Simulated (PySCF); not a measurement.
## Mt⁹⁸⁺: ionisation energy

Mt⁹⁸⁺ [Ne] 3s1 (2S) → Mt⁹⁹⁺ [Ne] (1S), as a difference of total energies. All numbers are calculated (PySCF 2.14, scalar relativity by spin-free X2C-1e, in an even-tempered Gaussian basis (16 s from 43 bohr⁻², ratio 2.5; 13 p from 56 bohr⁻², ratio 2.5; 4 d from 200 bohr⁻², ratio 2.7; 4 f from 300 bohr⁻², ratio 2.7)). Correlated levels: outer shells: 1s2 frozen; virtual orbitals above 40 to 60 times the deepest correlated orbital energy dropped. The calculations carry no spin-orbit coupling.

| method | ionisation energy (eV) |
| --- | --- |
| UHF | 18937.0 |
| MP2 (outer shells) | 18938.0 |
| SCS-MP2 (outer shells) | 18937.9 |
| CCSD (outer shells) | 18938.0 |
| CCSD(T) (outer shells) | 18938.0 |

Breit and QED terms and the two-electron picture change are absent.

For comparison: 18900 ± 500 eV (theoretical estimate listed by NIST; NIST Atomic Spectra Database, ionization energies).
